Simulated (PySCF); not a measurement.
Trend along the sixth-period p block: MIn molecules

PBE with double-zeta basis sets in PySCF, for the lowest determinant that a PBE0 search found; no spin–orbit coupling. De refers to high-spin ground-configuration atoms. A positive dipole means M(−)In(+).

```
 M     basis  state (unpaired electrons)  Re (Å)  ωe (cm⁻¹)  De (eV)  μ (D)
Tl  def2-SVP          triplet (σ ↑, π ↑)   3.148       90.4     1.32  -0.41
Pb  def2-SVP         quartet (σ ↑, π ↑↑)   2.944        122     2.05   0.97
Bi  def2-SVP              triplet (π ↑↑)   3.056        121     1.73   1.44
At  def2-SVP      singlet (closed shell)   2.895        149     3.53   3.17
```

The shortest bond is that of InAt (2.895 Å), the longest that of TlIn (3.148 Å). InAt is bound most strongly (3.53 eV) and TlIn least (1.32 eV).

The state changes along the series, so neighbouring rows are not always alike in their bonding.

These are scalar-relativistic numbers at best; spin–orbit coupling would shift them, the dissociation energy most. States were picked by a PBE0 search and need not be the measured ground states.
